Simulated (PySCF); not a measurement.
NiCpCl(PH3), C₅H₈ClNiP (singlet state).
Geometry (PBE0-D3(BJ)/def2-SVP, Å), atoms numbered from 1 in this order:
```xyz
16
C5H8ClNiP angstrom
Ni     0.2894   -0.0325   -0.4724
C     -0.7549   -0.3446    1.2708
C     -0.3418    1.0430    1.2664
C      1.0512    1.0611    1.2006
C      1.5075   -0.3116    1.1857
C      0.3987   -1.1707    1.3429
H     -1.7888   -0.6884    1.3125
H     -1.0088    1.9036    1.2598
H      1.6901    1.9375    1.1078
H      2.5477   -0.6186    1.0845
H      0.4197   -2.2576    1.3844
Cl     1.7768   -0.0131   -2.0514
P     -1.1402   -0.1166   -2.0530
H     -1.1050    0.9456   -2.9885
H     -2.5481   -0.1625   -1.8366
H     -1.0278   -1.2085   -2.9471
```

Probes without a nucleus sit at each ring's centroid and 1 Å off its mean plane on both sides; NICS is minus the shielding there, NICSzz its component along the normal. Level: GIAO B3LYP/pcSseg-1 (pcSseg-2 on Ni) (PySCF, non-relativistic, gas phase) on the PBE0-D3(BJ)/def2-SVP geometry, one conformer.

Ring bond lengths (Å): C2–C3 1.448, C3–C4 1.395, C4–C5 1.447, C5–C6 1.411, C6–C2 1.421.

Task: What do the NICS probes read (ppm)?

Result: 
```tsv
ring	type	NICS(0)	NICS(1), two faces	NICS(1)zz, two faces	rms pucker (Å)	centre to ring atoms, mean (Å)
C2–C3–C4–C5–C6	5-membered carbocycle	-10.8	-5.5 / 54.4	-9.4 / 486.1	0.03	1.21
```

Task: What do they say, and how far can they be read as aromaticity?

Result: 
- C2–C3–C4–C5–C6: mean NICS(1)zz 238.4 ppm, deshielded. C2, C3, C4, C5, C6 have four or more neighbours, and the NICS criterion for π rings isn't applied. The two faces differ by 495.5 ppm, so no symmetry operation interchanges them. NICS(0) lies 35 ppm below the mean NICS(1).

Task: What is the mean of the two in-plane components of NICS at the second NICS(1) probe listed for ring C2–C3–C4–C5–C6, 1 Å off the ring?

Result: The isotropic value is a third of the trace: (3 × 54.4 − (486.1))/2 = -161.5 ppm.

Task: List the ring angles.

Result: 
- C2–C3–C4–C5–C6: C2 109.0°, C3 107.3°, C4 107.7°, C5 109.2°, C6 106.2°; sum 539.3° against 540° for a flat convex ring.

Task: What are the shieldings of the ring atoms and their hydrogens in the same run (means over atoms taken as equivalent)?

Result: 
| atoms | environment | σ isotropic (ppm) |
| --- | --- | --- |
| C2 (×5) | carbon bonded to 2 C, Ni and H | 82.8 |
| H7 (×5) | hydrogen on carbon | 26.63 |

Task: How do the values depend on the level or the medium?

Result: 
| level | NICS(0), C2–C3–C4–C5–C6 | mean NICS(1)zz, C2–C3–C4–C5–C6 |
| --- | --- | --- |
| B3LYP/pcSseg-1 (pcSseg-2 on Ni), gas | -10.8 | 238.4 |
| PBE/pcSseg-1 (pcSseg-2 on Ni), gas | -11.1 | 153.4 |
| PBE0/pcSseg-1 (pcSseg-2 on Ni), gas | -10.1 | 290.1 |

The geometry is the same throughout.

Wall time of the runs with 16 atoms in the input: B3LYP/pcSseg-1 Ni:pcSseg-2 NMR shielding, 4.3 min; PBE0/pcSseg-1 Ni:pcSseg-2 NMR shielding, 14 min; PBE/pcSseg-1 Ni:pcSseg-2 NMR shielding, 30 min. They ran on one thread of Intel Xeon at 2.5 GHz. This isn't a like-for-like benchmark. The hosts were shared with other jobs, which can slow a run.
